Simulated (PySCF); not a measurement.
A PySCF script (with the pyscf-properties extension) for the NMR shieldings of `[SiH3]C/C(=C/C(=O)O)Br`, C4H7BrO2Si, on a GFN2-xTB geometry:

```python
import basis_set_exchange as bse
import numpy as np
from pyscf import gto, dft
from pyscf.prop import nmr

atoms = """
O     2.949180    1.332458   -1.565407
C     2.341948    0.665765   -0.759989
O     2.948919   -0.269962   -0.015094
C     0.905339    0.812033   -0.530679
C     0.108966    0.175671    0.337043
Br    0.744553   -1.151303    1.530699
C    -1.347349    0.382735    0.411028
Si   -2.264630   -0.997716   -0.574494
H     3.894608   -0.300364   -0.224695
H     0.456184    1.557969   -1.173653
H    -1.607598    1.354764   -0.007163
H    -1.688332    0.350838    1.445235
H    -3.687520   -0.682550   -0.466009
H    -1.798730   -0.928874   -1.958750
H    -1.959951   -2.293472    0.024361
"""
names = dict.fromkeys(["O", "C", "Br", "Si", "H"], "pcSseg-1")
basis = {el: gto.basis.parse(bse.get_basis(n, elements=[el], fmt="nwchem")) for el, n in names.items()}
mol = gto.M(atom=atoms, basis=basis, charge=0, verbose=0)
mf = dft.RKS(mol, xc="PBE0")
mf.grids.level = 2
mf.grids.alignment = dft.numint.BLKSIZE   # the property module wants whole blocks of grid points
mf.conv_tol = 1e-9
mf.kernel()

calc = nmr.RKS(mf)   # GIAO
C = mf.mo_coeff
Co = C[:, mf.mo_occ > 0]
resp = mf.gen_response(singlet=True, hermi=2)
def vind(x):   # induced exchange potential for any number of trial vectors
    d = np.einsum("pi,xij,qj->xpq", C, 2 * x.reshape(-1, C.shape[1], Co.shape[1]), Co, optimize=True)
    return np.einsum("xpq,pi,qj->xij", resp(d - d.transpose(0, 2, 1)), C, Co, optimize=True).ravel()
mo1, _ = nmr.rhf.solve_mo1(calc, with_cphf=vind)
sigma = calc.kernel(mo1)
for i, s in enumerate(sigma):   # ppm
    w = np.linalg.eigvalsh((s + s.T) / 2)
    print("%2d %-2s iso %8.1f  s11 %8.1f  s22 %8.1f  s33 %8.1f" % (i, mol.atom_pure_symbol(i), w.mean(), *w))
```

**Question.** Give the expected output.

**Answer.** 
```
 0 O  iso   -112.2  s11   -333.3  s22   -244.1  s33    240.8
 1 C  iso     18.2  s11    -84.0  s22     60.0  s33     78.5
 2 O  iso    128.8  s11    -15.7  s22    162.2  s33    240.0
 3 C  iso     63.0  s11    -29.8  s22     95.1  s33    123.6
 4 C  iso     18.4  s11    -79.9  s22     17.1  s33    118.1
 5 Br iso   1864.3  s11   1320.8  s22   1708.2  s33   2564.0
 6 C  iso    154.4  s11    131.0  s22    141.4  s33    190.8
 7 Si iso    408.4  s11    367.7  s22    401.4  s33    456.1
 8 H  iso     25.5  s11     20.7  s22     22.2  s33     33.7
 9 H  iso     25.4  s11     22.3  s22     23.2  s33     30.7
10 H  iso     29.2  s11     24.7  s22     27.6  s33     35.3
11 H  iso     29.4  s11     24.7  s22     29.3  s33     34.2
12 H  iso     27.6  s11     24.4  s22     24.9  s33     33.6
13 H  iso     27.9  s11     24.4  s22     26.6  s33     32.6
14 H  iso     27.3  s11     22.9  s22     28.1  s33     30.9
```

These numbers come from an equivalent density-fitted implementation of the same equations, which agrees with the script to about 0.01 ppm for H and up to a few tenths of a ppm for heavy atoms, so last digits may differ.

Relativistic effects, spin–orbit coupling among them, are left out; they matter for Br and for the light atoms bonded to it.

Size and cost of the density-fitted run: 202 basis functions, 38 s wall time on 1 thread of an Arm Neoverse V1, shared host; peak memory 0.85 GiB.
